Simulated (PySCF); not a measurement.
Constitutional and geometric isomers with formula CH5BN2. Isolated molecules, 0 K electronic values unless said otherwise. One relaxed conformer stands for each flexible species; it need not be the lowest. Strings in code marks are SMILES. All members: neutral, multiplicity 1. Level: B3LYP-D3(BJ)/def2-TZVP (PySCF). B3LYP has the VWN-RPA correlation part, as in Gaussian. Delta-SCF ions had no search for a lower state.  The removal energy is E(N − 1 electrons) − E(N electrons) at the parent's geometry; ε(HOMO) is measured against the vacuum level.

```tsv
species	−ε(HOMO) (eV)	vertical ionisation energy (Delta-SCF) (eV)
`B=C(N)N` (N–C–N–H torsion -64°, N–C–N–H torsion -64°)	4.85	withheld
`C=NBN` (C–N–B–N torsion -91°, N–B–N–H torsion -173°)	6.58	8.94
`N=BCN` (N–B–C–N torsion 0°, B–C–N–H torsion -58°)	6.82	9.46
`[H]/N=C\BN` (N–C–B–N torsion -180°, C–B–N–H torsion 0°)	6.92	9.57
`[H]/N=C(\B)N` (H–B–C–N torsion -122°, N–C–N–H torsion 7°)	6.95	9.38
`[H]/N=C/NB` (H–B–N–C torsion 0°, B–N–C–N torsion 0°)	7.65	10.27
```

Problem. Fit vertical ionisation energy (Delta-SCF) = a + b·x to the 5 complete rows by least squares, with x = −ε(HOMO) in eV. Give a, b and the rms residual, and predict the withheld value.

Solution. Means of the 5 rows: x̄ = 6.984, ȳ = 9.524 eV. Σ(x − x̄)² = 0.63892 and Σ(x − x̄)(y − ȳ) = 0.74522, so b = 1.166 and a = ȳ − b·x̄ = 1.381 eV. The rms residual is 0.105 eV. At x = 4.85 the line gives 7.04 eV, outside the range of the fitted rows. The run for `B=C(N)N` (N–C–N–H torsion -64°, N–C–N–H torsion -64°) gave 7.25 eV, so the line is off by 0.21 eV, about twice the rms residual.

Codes: PySCF.
